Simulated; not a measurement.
water (H$_{2}$O), singlet, at a GFN2-xTB geometry; the program with HF/6-31G*.

Starting point, a job that works:

The input:
Input:
```yaml
crystal:
  periodic: [false, false, false]
  atoms:
    - {symbol: O, position_ang: [0.00956971, 0.00206403, 0.11338892]}
    - {symbol: H, position_ang: [-0.05579359, 0.76362201, -0.46612807]}
    - {symbol: H, position_ang: [-0.02076411, -0.78013425, -0.44098332]}
basis:
  gaussian:
    orbitals: 6-31G*
hamiltonian:
  xc: hf
```

It converges to -76.01033 Eh.

Edit:
```diff
   xc: hf
+magnetization: {spin_polarized: true, initial_magnetization: 2}
```

### Question
Predict the outcome of the edited job.

### Answer
2 unpaired electrons were typed, another state of the same parity. The run ends without an error, but with the wrong result: -75.74970 Eh against -76.01033 Eh for the correct input (163.5 kcal/mol). Signs: <S^2> 2.01 in place of 0.00.

Edit:
Input:
```diff
   gaussian:
-    orbitals: 6-31G*
+    orbital: 6-31G*
 hamiltonian:
```

### Question
Predict the outcome of the edited job.

### Answer
A key is misspelt. The program stops before any SCF cycle: `Error: YAML parse error: error: line 9 column 5: unknown field 'orbital', expected one of orbitals, fitting, final_grid, nuclear_model, ghost_atoms, point_charges, symmetry_tolerance_ang, pivot_positions_ang, initial_orbitals, maximum_overlap, occupation`.

Edit:
```diff
   xc: hf
+total_charge: 1
```

### Question
What happens when this is run?

### Answer
The charge was typed as 1. The run ends without an error, but with the wrong result: -75.60875 Eh against -76.01033 Eh for the correct input (252.0 kcal/mol). Signs: <S^2> 0.75 in place of 0.00.

Edit:
```diff
   xc: hf
+total_charge: 0.5
```

### Question
Predict the outcome of the edited job.

### Answer
The charge isn't a whole number. The program stops before any SCF cycle: `Error: invalid value for 'total_charge': a molecule in open space takes a whole number`.
